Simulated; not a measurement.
Fr40+, 47 electrons, occupied as [Kr] 4d10 4f1. Method: scalar-relativistic Kohn-Sham, LDA (Slater exchange, VWN5 correlation), spin-polarised, spherical densities, finite nucleus; open shells are filled with parallel spins first (spin-orbit coupling, left out, can overturn this in heavy ions); Fermi nuclear charge, rms radius 5.6951 fm; computed with a radial shooting solver on a logarithmic mesh with Libxc functionals.

Radial electron density D(r) = 4 pi r^2 rho(r):

r (bohr)   D(r) (e/bohr)   spin D(r)
0.0005785          7.582  -0.0000243
0.0007472          10.97  -0.0000349
0.0009653          15.71  -0.0000497
0.001247           22.23  -0.0000698
0.001611           31.00  -0.0000963
0.002081           42.40   -0.000130
0.002688           56.58   -0.000171
0.003472           73.19   -0.000216
0.004449           90.40   -0.000262
0.005747           107.0   -0.000308
0.007423           119.1   -0.000353
0.009589           123.5   -0.000416
0.01239            119.4   -0.000553
0.016              111.5   -0.000860
0.02067            110.1    -0.00142
0.0267             124.6    -0.00212
0.03449            151.3    -0.00227
0.04455            168.3    0.000240
0.05755            157.4      0.0122
0.07434            136.0      0.0580
0.09603            140.6       0.214
0.124              155.9       0.644
0.1602             126.6        1.53
0.207              76.48        2.76
0.2652             71.79        3.56
0.3426             76.30        3.09
0.4426             42.74        1.61
0.5717             10.29       0.442
0.7385            0.9172      0.0534
0.954            0.02442     0.00221
1.232          0.0001449   0.0000227

D(r) has 4 maxima, at r = 0.00959, 0.0460, 0.123, 0.316 bohr, and minima at 0.0188, 0.0812, 0.237 bohr, inside which lie 1.85, 10.97, 29.20 electrons.

The calculation behind this needed 0.22 s of wall time on one thread (processor not recorded).
